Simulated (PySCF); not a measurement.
# Finite-field polarisability of Pb²⁺ (lead, charge +2)

[Xe] 4f14 5d10 6s2, closed-shell 1S. All numbers are calculated (PySCF 2.14, scalar relativity by spin-free X2C-1e, in ANO-RCC-VTZP (8s7p5d3f2g, 93 functions)). Frozen: [Xe] 4f14 5d10. Energy changes in a uniform field (μhartree):

```
axis  F (au)        HF       MP2      CCSD   CCSD(T)
   x  0.0036  -100.562   -98.882   -97.911   -97.911
   x  0.0072  -402.272  -395.555  -391.675  -391.675
```

**Question.** Derive α along x at CCSD(T) from the two fields.

**Answer.** With ΔE = −αF²/2 − γF⁴/24, α = −(16 ΔE(F) − ΔE(2F))/(6F²) = 15.11 bohr³.

**Question.** And the mean polarisability at each level?

**Answer.** HF 15.52, MP2 15.26, CCSD 15.11, CCSD(T) 15.11 bohr³.

The basis has no added diffuse functions, which lowers α.
